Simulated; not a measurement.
PBE against CCSD(T) for Li(OH). Each level is taken at its own relaxed geometries (where no basis is named, def2-TZVP; correlated levels with the program's default frozen cores; DFT functionals carry a dispersion term only where D3 is named; B3LYP without a tag has the VWN-RPA local term).

The structure compared is the lowest at CCSD(T) among those that both levels reach and that pass the checks made (modes over 15 cm⁻¹, clear bonding, no singlet with degenerate open orbitals and, where defined, T1 under 0.022 for singlets or 0.03 for open shells and <S²> within 0.1 of the pure value). Its geometry at CCSD(T):

```xyz
3

Li    -0.8854    -0.7622    -0.7144
O      0.1352     0.1161     0.1088
H      0.7502     0.6462     0.6056
```
Charge 0, spin multiplicity 1.

```
quantity                                              B3LYP/6-31G*  HF/6-31G*  HF/STO-3G    PBE  r2SCAN  r2SCANh   PBE0  CCSD(T)  PBE − CCSD(T)
----------------------------------------------------  ------------  ---------  ---------  -----  ------  -------  -----  -------  -------------
triplet above singlet (kcal/mol)                                 -       50.5          -   94.3    91.9     90.6   90.2     92.1           +2.2
mean O–H bond of the singlet (Å)                             0.958      0.938      0.971  0.959   0.951    0.948  0.948    0.952         +0.008
mean O–Li bond of the singlet (Å)                            1.585      1.592      1.432  1.580   1.580    1.577  1.571    1.578         +0.002
highest mode of the singlet (cm⁻¹)                            3924       4251       4448   3893    3992     4038   4051     3997           -104
harmonic zero-point energy of the singlet (kcal/mol)          7.74       8.33      10.70   7.99    8.17     8.25   8.27     8.18          -0.19
```

A dash: that level gave no like point that passes the checks.

Energy differences are electronic, without zero-point terms. Open shells are unrestricted. Singlets are restricted at CCSD(T). Singlets are unrestricted at HF/6-31G*, PBE, r2SCAN, r2SCANh, PBE0, B3LYP/6-31G*, HF/STO-3G. CCSD(T) started from a stationary point reached with r2SCANh/def2-TZVP. Only some starts were tried; other isomers or loose complexes may lie lower. Multiplicity 5 is left out (unconverged or unlike at the two levels, or too high above the lowest end found). Modes are matched by rank, not by symmetry. The multiplicity alone is fixed; the levels may sit in different spatial states. 

CCSD(T) is a level with limits of its own, so these are differences from it and not errors. Differences are taken before rounding.
Like structures have the same bonds, angles within 12° and torsions within 30°; open shells and d-metal species must also agree within 0.045 Å and 12 % in the top mode, and such a diatomic may not be both longer by over 0.015 Å and stiffer by over 3 % at one level, to screen out the grossest mismatches of electronic state.
CCSD(T): Frozen core orbitals: 1, fewer than the noble-gas cores hold.
Bonds are judged by distance (1.2 times the sum of covalent radii, 1.32 for bridging hydrogen, 1.5 where pieces are held stiffly; atoms across a flat four-ring of two O, N, S or halogen bridges, and doubly bridged s-block atoms, are not joined).
